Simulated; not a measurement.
# Ligand exchange: Sn(CH3)3Br + BHBr2 → SnH(CH3)3 + BBr3

Species: Sn(CH3)3Br (trimethyltin bromide), singlet; BHBr2 `BrBBr`, singlet; SnH(CH3)3, singlet; BBr3 (boron tribromide) `BrB(Br)Br`, singlet. The partners trade Br for H: Sn–Br and B–H bonds give way to Sn–H and B–Br.

Shapes, held fixed at every level: PBE0-D4/def2-TZVP. Programs: an electronic-structure code. The zero-point and thermal change to 298 K, harmonic and unscaled (PBE0-D4/def2-TZVP), is -6.4 kJ/mol.

(1) Estimate ΔH(298 K) of this reaction.

## Answers

(1) The highest level, CCSD(T)/def2-TZVPP, gives ΔH(298 K) = +55.7 kJ/mol; the levels span +48.7 to +86.1. The column of differences is taken from that level and isn't an error. No measured value is set beside it here. For atoms past krypton def2 sets carry core potentials with scalar relativity. Relativity is left out for Br. Outer-core shells of Br, Sn are correlated, in sets that cover them unevenly.

```json
{"level": "HF/def2-SVP", "kind": "Hartree–Fock", "ΔH(298 K) (kJ/mol)": "+76.0", "less CCSD(T)/def2-TZVPP": "+20.3"}
{"level": "HF/def2-TZVPP", "kind": "Hartree–Fock", "ΔH(298 K) (kJ/mol)": "+86.1", "less CCSD(T)/def2-TZVPP": "+30.4"}
{"level": "PBE0-D4/def2-TZVPP", "kind": "global hybrid", "ΔH(298 K) (kJ/mol)": "+57.4", "less CCSD(T)/def2-TZVPP": "+1.7"}
{"level": "wB97M-V/def2-TZVPP", "kind": "range-separated hybrid", "ΔH(298 K) (kJ/mol)": "+60.0", "less CCSD(T)/def2-TZVPP": "+4.3"}
{"level": "MP2/def2-SVP", "kind": "perturbation theory", "ΔH(298 K) (kJ/mol)": "+48.7", "less CCSD(T)/def2-TZVPP": "-7.0"}
{"level": "MP2/def2-TZVPP", "kind": "perturbation theory", "ΔH(298 K) (kJ/mol)": "+53.7", "less CCSD(T)/def2-TZVPP": "-2.0"}
{"level": "CCSD/def2-SVP", "kind": "coupled cluster or CI", "ΔH(298 K) (kJ/mol)": "+53.6", "less CCSD(T)/def2-TZVPP": "-2.1"}
{"level": "CCSD(T)/def2-TZVPP", "kind": "coupled cluster or CI", "ΔH(298 K) (kJ/mol)": "+55.7", "less CCSD(T)/def2-TZVPP": "0.0"}
```

Time and hardware: 20 timed runs behind this (inputs of 4 to 14 atoms) needed 1.1 s to 3.5 min of wall time each (median 12 s), on 2 to 4 threads of AMD EPYC 7R13 or Arm Neoverse V1 (where recorded), plus one NVIDIA H100 GPU for 5 of the runs. Of these: PBE0-D4/def2-TZVPP single point (4 runs), 1.1 to 6.5 s each on 2 to 4 threads, plus one NVIDIA H100 GPU for one of the runs; PBE0-D4/def2-TZVP vibrational analysis (4 runs), 28 s to 3.5 min each on 2 to 4 threads, plus one NVIDIA H100 GPU for one of the runs. This isn't a like-for-like benchmark. Some hosts and some GPUs were shared with other jobs. The program was a development build.
